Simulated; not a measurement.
S IV, configuration [Ne] 3s2 3p1. All-electron calculation, scalar-relativistic Kohn-Sham, PBEsol, spin-polarised, spherical densities, finite nucleus; open shells are filled with parallel spins first; Fermi nuclear charge, rms radius 3.2611 fm. Program: a radial shooting solver on a logarithmic mesh with Libxc functionals.

Normalised radial functions P(r) = r R(r), r in bohr:

r	2s down	3d up
0.003129	0.1045	0.0000
0.004009	0.1318	0.0000
0.005097	0.1643	0.0000
0.006531	0.2053	0.0000
0.008303	0.2531	0.0000
0.01064	0.3115	0.0000
0.01353	0.3767	0.0000
0.01733	0.4518	0.0001
0.02204	0.5287	0.0001
0.02824	0.6062	0.0003
0.0359	0.6691	0.0005
0.046	0.7054	0.0010
0.05848	0.6922	0.0019
0.07494	0.6032	0.0037
0.09526	0.4210	0.0069
0.1221	0.1199	0.0129
0.1552	-0.2708	0.0231
0.1989	-0.7307	0.0408
0.2528	-1.1473	0.0683
0.324	-1.4390	0.1120
0.4118	-1.5010	0.1733
0.5278	-1.3170	0.2596
0.6709	-0.9682	0.3653
0.8597	-0.5688	0.4905
1.093	-0.2666	0.6123
1.401	-0.0898	0.7042
1.78	-0.0217	0.7150
2.282	-0.0031	0.6176
2.9	-0.0003	0.4444
3.717	0.0000	0.2499
4.725	0.0000	0.1058
6.055	0.0000	0.0293

2s down: eigenvalue -252.72 eV, 1 radial node at r = 0.132 bohr, <r> = 0.478 bohr, 90 % of the charge inside 0.749 bohr. 3d up (empty): eigenvalue -24.596 eV, 0 radial nodes, <r> = 1.98 bohr, 90 % of the charge inside 3.10 bohr.

The run behind this took 0.13 s of wall time on one thread (processor not recorded).
